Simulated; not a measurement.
Values are calculated unless marked as measured or tabulated.
The einsteinium ion Es+, configuration [Rn] 5f11 7s1. Level of theory: scalar-relativistic Kohn-Sham, PBE, spin-polarised, spherical densities, finite nucleus; open shells are filled with parallel spins first (spin-orbit coupling, left out, can overturn this in heavy ions); Fermi nuclear charge, rms radius 5.85 fm (estimated from 0.836 A^(1/3) + 0.57 fm) (a radial shooting solver on a logarithmic mesh with Libxc functionals).

Normalised radial functions P(r) = r R(r), r in bohr:

r,6s down,5f up,7s down
0.001317,0.0998,0.0000,0.0321
0.001814,0.1165,0.0000,0.0375
0.002498,0.1320,0.0000,0.0424
0.003413,0.1430,0.0000,0.0460
0.0047,0.1451,0.0000,0.0467
0.006472,0.1309,0.0000,0.0421
0.008842,0.0937,0.0001,0.0301
0.01218,0.0258,0.0004,0.0083
0.01677,-0.0687,0.0013,-0.0221
0.02309,-0.1662,0.0039,-0.0535
0.03155,-0.2144,0.0109,-0.0689
0.04344,-0.1508,0.0293,-0.0484
0.05983,0.0476,0.0721,0.0154
0.08174,0.2600,0.1556,0.0837
0.1126,0.2533,0.2948,0.0811
0.155,-0.0932,0.4558,-0.0308
0.2135,-0.4094,0.5254,-0.1314
0.2916,-0.1560,0.3550,-0.0468
0.4016,0.4645,-0.1090,0.1517
0.5531,0.4702,-0.6677,0.1380
0.7556,-0.3361,-0.9861,-0.1330
1.041,-1.0197,-0.9439,-0.2949
1.433,-0.9290,-0.6784,-0.0800
1.973,-0.4551,-0.3934,0.3307
2.696,-0.1292,-0.1934,0.5952
3.713,-0.0184,-0.0763,0.5686
5.113,-0.0011,-0.0224,0.3253
6.985,0.0000,-0.0045,0.1131
9.619,0.0000,-0.0005,0.0207

6s down: eigenvalue -63.758 eV, 5 radial nodes at r = 0.0134, 0.0561, 0.145, 0.316, 0.675 bohr, <r> = 1.28 bohr, 90 % of the charge inside 1.82 bohr. 5f up: eigenvalue -12.029 eV, 1 radial node at r = 0.377 bohr, <r> = 1.15 bohr, 90 % of the charge inside 1.86 bohr. 7s down (empty): eigenvalue -8.829 eV, 6 radial nodes at r = 0.0134, 0.0561, 0.144, 0.314, 0.658, 1.53 bohr, <r> = 3.50 bohr, 90 % of the charge inside 5.07 bohr.

Run time: the run behind this took 0.33 s on one thread (processor not recorded).
